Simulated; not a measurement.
CH₆O₂Si, singlet: at the start structure of a reaction step.

The input file, in.yaml:

```yaml
crystal:
  periodic: [false, false, false]
  atoms:
    - {symbol: H, position_ang: [0.906551, 1.015691, 1.343751]}
    - {symbol: Si, position_ang: [1.107084, 0.354614, 0.036890]}
    - {symbol: C, position_ang: [0.207658, -1.369038, -0.033100]}
    - {symbol: H, position_ang: [0.875618, -2.261101, -0.047160]}
    - {symbol: O, position_ang: [-0.985661, -1.560328, -0.066372]}
    - {symbol: H, position_ang: [-1.766611, 0.105481, 0.143771]}
    - {symbol: O, position_ang: [-1.624607, 1.055508, 0.293068]}
    - {symbol: H, position_ang: [2.542566, -0.035224, -0.081661]}
    - {symbol: H, position_ang: [0.763342, 1.193238, -1.133405]}
    - {symbol: H, position_ang: [-2.025940, 1.501159, -0.455781]}
basis:
  gaussian: {orbitals: def2-TZVPP}
hamiltonian: {xc: pbe, dispersion: d4}
```

Command:

```bash
dft run in.yaml --threads 4 --pin off --events-out ev --progress --plain --max-ram 9574MiB
```

The run's output:

```
Functional definition: PBE
  name "PBE"
  cite "Perdew, Burke & Ernzerhof, Phys. Rev. Lett. 77, 3865 (1996) doi:10.1103/PhysRevLett.77.3865"
  parent pbe
  parameter kappa = 0.804
  parameter beta = 0.06672455060314922
  exchange = pbe_x(kappa = kappa, mu = beta*pi^2/3)
  correlation = pbe_c(beta = beta)
1124 factors; their error is unknown
mean field evaluation 1: about -13089.3143 eV, gradient 7.2e1 eV
mean field evaluation 2: about -13054.2640 eV, gradient 1.5e2 eV
mean field evaluation 4: about -13097.3209 eV, gradient 2.3e1 eV
mean field evaluation 8: about -13098.2355 eV, gradient 7.3e-2 eV
mean field evaluation 16: about -13098.2136 eV, gradient 4.9e-5 eV
mean field -13098.21355135 eV, -481.3504697241 hartree, gradient 4.9e-5 eV, S^2 0.000000; 0 other end points of the search recorded, 0 dependent functions left out
reference -13098.21359293 eV, -481.3504712522 hartree; 21, 21 occupied and 198, 198 virtual orbitals, 1124 factors
Total energy: -13098.37681949 eV, -481.3564697177 hartree
```

Hardware: 4 CPU threads of an Arm Neoverse V2, shared host. Wall time about 1.2 s.
